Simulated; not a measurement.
Input (B3LYP-D3(BJ)/def2-TZVP):

Input:
```yaml
crystal:
  periodic: [false, false, false]
  atoms:
    - {symbol: Li, position_ang: [-0.01792559, 0.00043656, 0.00160979]}
    - {symbol: O, position_ang: [1.53863560, -0.33763338, -0.99050729]}
    - {symbol: H, position_ang: [1.78808906, 0.06432479, -1.82570190]}
    - {symbol: H, position_ang: [2.27366980, -0.90713055, -0.75202341]}
    - {symbol: O, position_ang: [0.45261569, 0.32880274, 1.78870130]}
    - {symbol: H, position_ang: [1.14879443, 0.90104942, 2.11843277]}
    - {symbol: H, position_ang: [0.06556190, -0.07674551, 2.56773721]}
    - {symbol: O, position_ang: [-0.90215941, 1.50016581, -0.69775188]}
    - {symbol: H, position_ang: [-1.39446752, 1.56233046, -1.51951019]}
    - {symbol: H, position_ang: [-0.98973441, 2.36094039, -0.28235620]}
    - {symbol: O, position_ang: [-1.15828200, -1.48646849, -0.09117309]}
    - {symbol: H, position_ang: [-2.08130001, -1.53696810, 0.16681402]}
    - {symbol: H, position_ang: [-0.94675676, -2.35039273, -0.45117651]}
basis:
  gaussian:
    orbitals: def2-TZVP
hamiltonian:
  xc: b3lyp
  dispersion: d3bj
total_charge: 1
relax: {f_tol: 0.002, max_steps: 150}
```

Output:

```
Functional definition: B3LYP
integrals: 0.09 GiB planned
1085 factors; their error is unknown
mean field: 0.77 GiB planned
mean field evaluation 1: about -8493.0448 eV, gradient 1.5e2 eV
mean field evaluation 2: about -8433.4558 eV, gradient 2.3e2 eV
mean field evaluation 4: about -8525.6379 eV, gradient 6.6e-1 eV
mean field evaluation 8: about -8525.6428 eV, gradient 5.1e-1 eV
mean field evaluation 16: about -8525.6430 eV, gradient 3.8e-5 eV
mean field -8525.64301853 eV, -313.3116020426 hartree, gradient 3.8e-5 eV, S^2 0.000000; 0 other end points of the search recorded, 0 dependent functions left out
the calculation of the forces begins
reference -8525.64327449 eV, -313.3116114491 hartree; 21, 21 occupied and 165, 165 virtual orbitals, 1085 factors
relax step   1: F+E_penalty+E_count = -8525.93802566 eV  Δ(F+E_penalty+E_count) = +0.000e0 eV  max|allowed force component| = 2.302e-1 eV/Å  Δτ_max = 0.0000 Å  (26 SCF iters, accepted)
these checks for a lower state are left out or cut short: starts, cluster_reference, orbital_swaps, neighbouring_geometries, increment
integrals: 0.09 GiB planned
1085 factors; their error is unknown
mean field: 0.77 GiB planned
mean field -8525.67555293 eV, -313.3127976596 hartree, gradient 2.2e-5 eV, S^2 0.000000; 0 other end points of the search recorded, 0 dependent functions left out
the calculation of the forces begins
reference -8525.67581008 eV, -313.3128071097 hartree; 21, 21 occupied and 165, 165 virtual orbitals, 1085 factors
relax step   2: F+E_penalty+E_count = -8525.96651877 eV  Δ(F+E_penalty+E_count) = -2.849e-2 eV  max|allowed force component| = 2.537e-1 eV/Å  Δτ_max = 0.0671 Å  (27 SCF iters, accepted)
these checks for a lower state are left out or cut short: starts, cluster_reference, orbital_swaps, neighbouring_geometries, increment
integrals: 0.09 GiB planned
1085 factors; their error is unknown
mean field: 0.76 GiB planned
mean field -8525.69903943 eV, -313.3136607727 hartree, gradient 2.2e-5 eV, S^2 0.000000; 0 other end points of the search recorded, 0 dependent functions left out
the calculation of the forces begins
reference -8525.69929853 eV, -313.3136702945 hartree; 21, 21 occupied and 165, 165 virtual orbitals, 1085 factors
relax step   3: F+E_penalty+E_count = -8525.98310996 eV  Δ(F+E_penalty+E_count) = -1.659e-2 eV  max|allowed force component| = 8.343e-2 eV/Å  Δτ_max = 0.0444 Å  (27 SCF iters, accepted)
these checks for a lower state are left out or cut short: starts, cluster_reference, orbital_swaps, neighbouring_geometries, increment
integrals: 0.09 GiB planned
1085 factors; their error is unknown
mean field: 0.76 GiB planned
mean field evaluation 32: about -8525.6960 eV, gradient 2.0e-3 eV
mean field -8525.70021189 eV, -313.3137038598 hartree, gradient 2.2e-5 eV, S^2 0.000000; 0 other end points of the search recorded, 0 dependent functions left out
the calculation of the forces begins
reference -8525.70047115 eV, -313.3137133876 hartree; 21, 21 occupied and 165, 165 virtual orbitals, 1085 factors
relax step   4: F+E_penalty+E_count = -8525.98357372 eV  Δ(F+E_penalty+E_count) = -4.638e-4 eV  max|allowed force component| = 2.161e-2 eV/Å  Δτ_max = 0.0156 Å  (27 SCF iters, accepted)
these checks for a lower state are left out or cut short: starts, cluster_reference, orbital_swaps, neighbouring_geometries, increment
integrals: 0.09 GiB planned
1085 factors; their error is unknown
mean field: 0.76 GiB planned
mean field -8525.70012258 eV, -313.3137005777 hartree, gradient 2.2e-5 eV, S^2 0.000000; 0 other end points of the search recorded, 0 dependent functions left out
the calculation of the forces begins
reference -8525.70038181 eV, -313.3137101043 hartree; 21, 21 occupied and 165, 165 virtual orbitals, 1085 factors
relax step   5: F+E_penalty+E_count = -8525.98369104 eV  Δ(F+E_penalty+E_count) = -1.173e-4 eV  max|allowed force component| = 1.322e-3 eV/Å  Δτ_max = 0.0070 Å  (29 SCF iters, accepted)
these checks for a lower state are left out or cut short: starts, cluster_reference, orbital_swaps, neighbouring_geometries, increment
integrals: 0.09 GiB planned
1085 factors; their error is unknown
mean field: 0.76 GiB planned
mean field -8525.70011252 eV, -313.3137002082 hartree, gradient 2.2e-5 eV, S^2 0.000000; 0 other end points of the search recorded, 0 dependent functions left out
the calculation of the forces begins
reference -8525.70037175 eV, -313.3137097347 hartree; 21, 21 occupied and 165, 165 virtual orbitals, 1085 factors
relax step   6: F+E_penalty+E_count = -8525.98369861 eV  Δ(F+E_penalty+E_count) = -7.566e-6 eV  max|allowed force component| = 2.146e-3 eV/Å  Δτ_max = 0.0043 Å  (29 SCF iters, accepted)
these checks for a lower state are left out or cut short: starts, cluster_reference, orbital_swaps, neighbouring_geometries, increment
integrals: 0.09 GiB planned
1085 factors; their error is unknown
mean field: 0.75 GiB planned
mean field -8525.70012752 eV, -313.3137007594 hartree, gradient 2.2e-5 eV, S^2 0.000000; 0 other end points of the search recorded, 0 dependent functions left out
the calculation of the forces begins
reference -8525.70038677 eV, -313.3137102864 hartree; 21, 21 occupied and 165, 165 virtual orbitals, 1085 factors
relax step   7: F+E_penalty+E_count = -8525.98370161 eV  Δ(F+E_penalty+E_count) = -3.003e-6 eV  max|allowed force component| = 1.224e-3 eV/Å  Δτ_max = 0.0030 Å  (29 SCF iters, accepted)
integrals: 0.09 GiB planned
1085 factors; their error is unknown
mean field: 0.75 GiB planned
mean field evaluation 64: about -8525.7001 eV, gradient 2.2e-5 eV
mean field -8525.70012752 eV, -313.3137007594 hartree, gradient 2.2e-5 eV, S^2 0.000000; 1 other end points of the search recorded, 0 dependent functions left out
the calculation of the forces begins
reference -8525.70038677 eV, -313.3137102864 hartree; 21, 21 occupied and 165, 165 virtual orbitals, 1085 factors
Total energy: -8525.98396085 eV, -313.3241314419 hartree
Atom 0 at    -0.016929     0.002095     0.001640 Å, force     0.000389     0.000073     0.000133 eV/Å
Atom 1 at     1.604634    -0.350611    -1.004864 Å, force    -0.000571    -0.000384    -0.000292 eV/Å
Atom 2 at     1.825308     0.042314    -1.856967 Å, force     0.000789    -0.000320     0.000691 eV/Å
Atom 3 at     2.369948    -0.872572    -0.739116 Å, force    -0.000480     0.000911    -0.000395 eV/Å
Atom 4 at     0.488246     0.342486     1.844528 Å, force    -0.000351     0.000199    -0.000336 eV/Å
Atom 5 at     1.232278     0.858450     2.174627 Å, force    -0.000744    -0.000864    -0.000137 eV/Å
Atom 6 at     0.067255    -0.053223     2.616115 Å, force     0.000887     0.000413     0.000319 eV/Å
Atom 7 at    -0.947768     1.538155    -0.733686 Å, force    -0.000292    -0.000503    -0.000202 eV/Å
Atom 8 at    -1.511614     1.577921    -1.514246 Å, force     0.000680     0.000280     0.001224 eV/Å
Atom 9 at    -0.989487     2.409060    -0.322664 Å, force    -0.000424     0.000279    -0.000844 eV/Å
Atom 10 at    -1.213497    -1.522899    -0.095557 Å, force    -0.000068     0.000373    -0.000130 eV/Å
Atom 11 at    -2.159000    -1.552424     0.088637 Å, force     0.001197    -0.000282    -0.000403 eV/Å
Atom 12 at    -0.972633    -2.396041    -0.425352 Å, force    -0.001012    -0.000174     0.000372 eV/Å
Dipole moment:    -0.000279    -0.000043    -0.000577 e Å
```

It need not be the lowest isomer of its formula.
